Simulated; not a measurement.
Values are calculated unless marked as measured or tabulated.
Species: the fermium ion Fm5+. Configuration: [Rn] 5f9 (the NIST ground configuration). Code: a radial shooting solver on a logarithmic mesh with Libxc functionals. Model: Dirac Kohn-Sham, PBE, spin-unpolarised, spherical densities, finite nucleus; open shells fill j = l - 1/2 first; Fermi nuclear charge, rms radius 5.89 fm (estimated from 0.836 A^(1/3) + 0.57 fm).

Radial electron density D(r) = 4 pi r^2 rho(r):

```
   r/bohr * D(r) (the largest magnitude, 195, reaches the edge; | marks zero)
  0.00123 |            *
 0.001666 |                 *
 0.002241 |                        *
 0.003037 |                               *
 0.004083 |                                      *
 0.005533 |                                           *
 0.007439 |                                             *
  0.01008 |                                           *
  0.01355 |                                        *
  0.01837 |                                        *
   0.0247 |                                              *
  0.03347 |                                                      *
    0.045 |                                                    *
  0.06099 |                                             *
    0.082 |                                                 *
   0.1111 |                                                      *
   0.1494 |                                         *
   0.2025 |                                    *
   0.2722 |                                        *
    0.369 |                        *
   0.4961 |              *
   0.6723 |            *
   0.9039 |       *
    1.225 |    *
    1.647 | *
    2.232 *
    3.001 *
    4.067 *
```

D(r) has 4 maxima, at r = 0.00744, 0.0371, 0.105, 0.255 bohr, and minima at 0.0160, 0.0655, 0.184 bohr, inside which lie 2.13, 10.81, 30.33 electrons.

The calculation behind this needed 0.27 s on one thread (processor not recorded).
